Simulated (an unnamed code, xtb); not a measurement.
## C3H8GeSi: 4 structures ranked

4 gas-phase structures of C3H8GeSi, from a drawn sample of its isomers (lower ones may exist). Each was relaxed with GFN2-xTB:

A. `C#[C][Ge@@H]([CH3])[SiH3]`, a singlet
B. `C#C[SiH2][GeH2][CH3]`, a singlet
C. `C#[C][GeH2][SiH2]C`, a singlet
D. `C#C[Si@@H](C)[GeH3]`, a singlet

Q: Make a reasoned guess at their ranking by r2SCAN-D4/def2-SVP//GFN2-xTB single-point energy.

A: Calculated order at r2SCAN-D4/def2-SVP//GFN2-xTB: D (0.0), B (3.6), C (5.0), A (7.3) kcal/mol.

Energies above the lowest of each column, in kcal/mol; the last columns are at r2SCAN-D4/def2-SVP geometries:

```json
{"structure": "D", "GFN2-xTB": "2.9", "HF/STO-3G": "0.0", "r2SCAN-D4/def2-SVP//GFN2-xTB": "0.0", "r2SCAN-D4/def2-SVP": "0.0", "CCSD(T)/def2-SVP + ΔMP2/def2-TZVPP": "0.0"}
{"structure": "B", "GFN2-xTB": "1.3", "HF/STO-3G": "3.8", "r2SCAN-D4/def2-SVP//GFN2-xTB": "3.6", "r2SCAN-D4/def2-SVP": "4.3", "CCSD(T)/def2-SVP + ΔMP2/def2-TZVPP": "3.1"}
{"structure": "C", "GFN2-xTB": "1.8", "HF/STO-3G": "1.4", "r2SCAN-D4/def2-SVP//GFN2-xTB": "5.0", "r2SCAN-D4/def2-SVP": "5.6", "CCSD(T)/def2-SVP + ΔMP2/def2-TZVPP": "4.3"}
{"structure": "A", "GFN2-xTB": "0.0", "HF/STO-3G": "3.4", "r2SCAN-D4/def2-SVP//GFN2-xTB": "7.3", "r2SCAN-D4/def2-SVP": "8.3", "CCSD(T)/def2-SVP + ΔMP2/def2-TZVPP": "5.5"}
```

CCSD(T)/def2-SVP + ΔMP2/def2-TZVPP puts D lowest; GFN2-xTB picks A. Flexible structures stand in one conformer each, not always the lowest. D keeps a small imaginary mode. C keeps a small imaginary mode. ΔMP2 is the change of the MP2 energy from the smaller to the larger basis.

Over these structures GFN2-xTB departs from r2SCAN-D4/def2-SVP//GFN2-xTB by 2.8 kcal/mol on average once a common shift is removed. The r2SCAN-D4/def2-SVP//GFN2-xTB energy: about 1.8 s on a shared host (unnamed code, xtb 6.7.1).

Hardware for the timed runs behind this: 2 threads of Intel Xeon Platinum 8488C (Sapphire Rapids). The machines were shared, and the unnamed code was a development build.
